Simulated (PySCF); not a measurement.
CH₇FOSi₂. Atoms are numbered in the order given.

```xyz
12

Si     1.3788    -0.8422    -0.2039
F      1.0513    -0.1712    -1.6539
O      0.3642    -0.1801     0.8991
Si    -0.9707     0.8339     0.9169
C     -2.1313     0.3661    -0.4702
H      1.1395    -2.3001    -0.3259
H      2.7862    -0.5258     0.1330
H     -1.6155     0.6798     2.2495
H     -0.5056     2.2422     0.7588
H     -1.6014     0.4218    -1.4344
H     -2.9983     1.0452    -0.5090
H     -2.5059    -0.6619    -0.3401
```
Charge 0, spin multiplicity 1.

The structure is a stationary point at ωB97X-D3(BJ)/def2-SVP. The structure was generated by enumeration, and PubChem lists no compound with its InChIKey, so it may never have been made. Other conformers were not sampled.

These are CAM-B3LYP/def2-TZVP (PySCF) values and carry that method's errors.

ESP charges are fitted to the potential on shells at 1.4 to 2.0 van der Waals radii. Atomic charges (e):

```json
[
 {"atom": "Si1", "ESP fit": "0.62", "Löwdin": "0.10", "meta-Löwdin": "1.17"},
 {"atom": "F2", "ESP fit": "[?]", "Löwdin": "-0.03", "meta-Löwdin": "-0.52"},
 {"atom": "O3", "ESP fit": "[?]", "Löwdin": "-0.01", "meta-Löwdin": "-0.84"},
 {"atom": "Si4", "ESP fit": "[?]", "Löwdin": "0.20", "meta-Löwdin": "0.91"},
 {"atom": "C5", "ESP fit": "[?]", "Löwdin": "-0.47", "meta-Löwdin": "-0.61"},
 {"atom": "H6", "ESP fit": "-0.08", "Löwdin": "-0.05", "meta-Löwdin": "-0.13"},
 {"atom": "H7", "ESP fit": "-0.08", "Löwdin": "-0.05", "meta-Löwdin": "-0.13"},
 {"atom": "H8", "ESP fit": "-0.15", "Löwdin": "-0.04", "meta-Löwdin": "-0.12"},
 {"atom": "H9", "ESP fit": "-0.14", "Löwdin": "-0.04", "meta-Löwdin": "-0.13"},
 {"atom": "H10", "ESP fit": "0.20", "Löwdin": "0.13", "meta-Löwdin": "0.14"},
 {"atom": "H11", "ESP fit": "0.18", "Löwdin": "0.13", "meta-Löwdin": "0.13"},
 {"atom": "H12", "ESP fit": "0.19", "Löwdin": "0.13", "meta-Löwdin": "0.13"}
]
```

**Question.** Fill in the missing entries. (The exact figures need the calculation; the answer reports its results.)

**Answer.** 
- F2, ESP fit: -0.28
- O3, ESP fit: -0.47
- Si4, ESP fit: 0.74
- C5, ESP fit: -0.73

Computed Mayer and Wiberg (Löwdin basis) orders of the bonds:
```json
[
 {"bond": "Si1–F2", "Mayer": "1.05", "Wiberg": "1.67"},
 {"bond": "Si1–O3", "Mayer": "1.19", "Wiberg": "1.63"},
 {"bond": "O3–Si4", "Mayer": "1.05", "Wiberg": "1.48"},
 {"bond": "Si4–C5", "Mayer": "0.99", "Wiberg": "1.24"},
 {"bond": "Si1–H6", "Mayer": "0.95", "Wiberg": "0.95"},
 {"bond": "Si1–H7", "Mayer": "0.95", "Wiberg": "0.95"},
 {"bond": "Si4–H8", "Mayer": "0.96", "Wiberg": "0.93"},
 {"bond": "Si4–H9", "Mayer": "0.96", "Wiberg": "0.93"},
 {"bond": "C5–H10", "Mayer": "0.95", "Wiberg": "0.90"},
 {"bond": "C5–H11", "Mayer": "0.95", "Wiberg": "0.90"},
 {"bond": "C5–H12", "Mayer": "0.95", "Wiberg": "0.90"}
]
```
